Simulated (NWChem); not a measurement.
# C$_{2}$H$_{9}$BS; SMILES of its parts CBC.S

```xyz
13

B     -0.0043    -0.6461     0.4688
H      0.0026    -0.4832     1.6947
C      1.3697    -1.2296    -0.1376
H      1.4365    -2.2984     0.1638
H      2.2933    -0.7437     0.2417
H      1.4077    -1.2217    -1.2498
C     -1.3824    -1.1936    -0.1499
H     -1.4853    -2.2664     0.1278
H     -1.4123    -1.1592    -1.2621
H     -2.2948    -0.6874     0.2327
S      0.1126     1.4036     0.0062
H     -0.1288     1.4137    -1.3408
H     -1.1625     1.8064     0.2806
```
Atoms are numbered in this order, from 1.

Level: PBE-D3(BJ)/def2-SVP (NWChem), optimised geometry, unscaled harmonic frequencies. 

Q: List the harmonic frequencies with IR intensities, and the thermochemistry.

A: 
| frequency (cm⁻¹) | IR intensity (km/mol) |
|---|---|
| 160 | 13.0 |
| 195 | 4.9 |
| 208 | 1.5 |
| 209 | 1.9 |
| 231 | 0.6 |
| 290 | 11.6 |
| 301 | 1.5 |
| 531 | 4.6 |
| 541 | 2.7 |
| 736 | 0.3 |
| 741 | 6.3 |
| 753 | 1.7 |
| 859 | 10.1 |
| 953 | 3.2 |
| 992 | 57.3 |
| 1004 | 106.1 |
| 1112 | 37.7 |
| 1147 | 5.7 |
| 1266 | 8.7 |
| 1268 | 40.5 |
| 1390 | 0.7 |
| 1392 | 1.1 |
| 1403 | 6.0 |
| 1408 | 1.3 |
| 2383 | 133.5 |
| 2565 | 7.5 |
| 2603 | 0.7 |
| 2940 | 21.4 |
| 2946 | 19.8 |
| 3019 | 11.1 |
| 3024 | 40.2 |
| 3029 | 29.4 |
| 3039 | 24.1 |

The zero-point energy is 63.8 kcal/mol and the thermal correction to the enthalpy at 298.15 K (with zero-point energy) is 69.1 kcal/mol. The heat capacity Cv comes out as 26.1 cal/(mol K), the entropy at 298.15 K and 1 atm (symmetry number 1) comes out as 81.1 cal/(mol K) and the dipole moment comes out as 3.28 D.

Rigid rotor and harmonic oscillator.
